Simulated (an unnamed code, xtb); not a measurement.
# C7H6N2: 4 structures ranked

4 gas-phase structures of C7H6N2, from a drawn sample of its isomers (lower ones may exist). Each was relaxed with GFN2-xTB:

A. `C#Cc1nccc(C)n1`, a singlet
B. `c1ccc2[nH]ncc2c1`, a singlet
C. `Cc1ccc(C#N)cn1`, a singlet
D. `Cc1cccnc1C#N`, a singlet

**Question.** Make a reasoned guess at their ranking by r2SCAN-D4/def2-SVP single-point energy.

**Answer.** Calculated order at r2SCAN-D4/def2-SVP: B (0.0), C (9.4), D (11.4), A (47.1) kcal/mol. CCSD(T)/def2-SVP + ΔMP2/def2-TZVPP after further relaxation puts C lowest instead.

Energies above the lowest of each column, in kcal/mol; the last columns are at PBE0-D3(BJ)/def2-SVP geometries and were run for some of them only (a dash: not run or not comparable):

```csv
structure,GFN2-xTB,HF/STO-3G,r2SCAN-D4/def2-SVP,PBE0-D3(BJ)/def2-SVP,CCSD(T)/def2-SVP + ΔMP2/def2-TZVPP
B,0.0,0.0,0.0,0.0,2.1
C,20.1,1.0,9.4,11.0,0.0
D,22.6,2.2,11.4,13.0,1.7
A,38.9,49.3,47.1,–,–
```

CCSD(T)/def2-SVP + ΔMP2/def2-TZVPP puts C lowest of those it was run on; GFN2-xTB picks B, HF/STO-3G picks B, r2SCAN-D4/def2-SVP picks B, PBE0-D3(BJ)/def2-SVP picks B. CCSD(T)/def2-SVP + ΔMP2/def2-TZVPP orders those it was run on as C (0.0), D (1.7), B (2.1) kcal/mol. Less than 1 kcal/mol parts D and B, so the order within that pair means little. Frequencies (GFN2-xTB) were run for B, C, D alone. ΔMP2 is the change of the MP2 energy from the smaller to the larger basis.

Over these structures GFN2-xTB departs from r2SCAN-D4/def2-SVP by 7.5 kcal/mol on average once a common shift is removed. The r2SCAN-D4/def2-SVP energy: about 2.6 s on a shared host (unnamed code).

Hardware used for the timed runs behind this: 4 threads of Arm Neoverse V1. The machines were shared, and the unnamed code was a development build.
